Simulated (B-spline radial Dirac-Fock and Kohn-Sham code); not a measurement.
Model: a relativistic central-field model (Hartree-Slater potential of the initial state, Latter tail, multipole expansion of the photon field, Dirac-Fock thresholds). Program: a B-spline atomic structure program. Kinetic energies are from the vacuum level. Open shells are spread statistically over j, without multiplet splitting. Without correlation, outer binding energies are uncertain by a few eV, most for open f shells.

Q: A free atom or ion in its tabulated ground configuration is ionised with 820 eV photons and gives these photoelectron lines. Identify it and assign the lines.

| kinetic energy (eV) | relative cross section |
| --- | --- |
| 510.5 | 38.8 |
| 578.0 | 50.3 |
| 584.9 | 100.0 |
| 701.4 | 66.8 |
| 702.4 | 97.9 |
| 760.5 | 5.6 |
| 774.2 | 1.8 |
| 774.9 | 3.7 |

A: Br³⁺, [Ar] 3d10 4s2 4p2. Binding energies are hν less the kinetic energy: 3s 309.5 eV, 3p1/2 242.0 eV, 3p3/2 235.1 eV, 3d3/2 118.6 eV, 3d5/2 117.6 eV, 4s 59.50 eV, 4p1/2 45.77 eV, 4p3/2 45.07 eV.

Q: A free atom or ion in its tabulated ground configuration is ionised with 2000 eV photons and gives these photoelectron lines. Identify it and assign the lines.

| kinetic energy (eV) | relative cross section |
| --- | --- |
| 990.2 | 70.2 |
| 1103.8 | 51.9 |
| 1112.4 | 100.0 |
| 1676.3 | 14.2 |
| 1703.0 | 1.5 |
| 1704.6 | 2.8 |

A: Cr¹¹⁺, [Ne] 3s2 3p1. Binding energies are hν less the kinetic energy: 2s 1009.8 eV, 2p1/2 896.2 eV, 2p3/2 887.6 eV, 3s 323.7 eV, 3p1/2 297.0 eV, 3p3/2 295.4 eV.

Q: A free atom or ion in its tabulated ground configuration is ionised with 560 eV photons and gives these photoelectron lines. Identify it and assign the lines.

| kinetic energy (eV) | relative cross section |
| --- | --- |
| 39.65 | 19.7 |
| 181.7 | 48.9 |
| 325.7 | 28.2 |
| 346.7 | 53.4 |
| 449.0 | 3.7 |
| 483.2 | 2.8 |
| 509.5 | 9.7 |
| 513.1 | 73.1 |
| 516.7 | 100.0 |
| 543.9 | 1.0 |
| 544.2 | 0.50 |
| 545.1 | 1.7 |

A: Sg⁺, [Rn] 5f14 6d3 7s2. Binding energies are hν less the kinetic energy: 5p1/2 520.4 eV, 5p3/2 378.3 eV, 5d3/2 234.3 eV, 5d5/2 213.3 eV, 6s 111.0 eV, 6p1/2 76.81 eV, 6p3/2 50.53 eV, 5f5/2 46.88 eV, 5f7/2 43.27 eV, 6d3/2 16.09 eV, 7s 15.84 eV, 6d5/2 14.87 eV.

Values without a named source are computed, but for edge energies of neutral atoms, which are taken from tables.

Time and hardware: of two of the runs behind this, the shorter took 6 s of wall time and the longer 20 s, on one thread of Arm Neoverse N1 or Intel Xeon Platinum 8488C (Sapphire Rapids). The hosts were shared, so the times are rough.
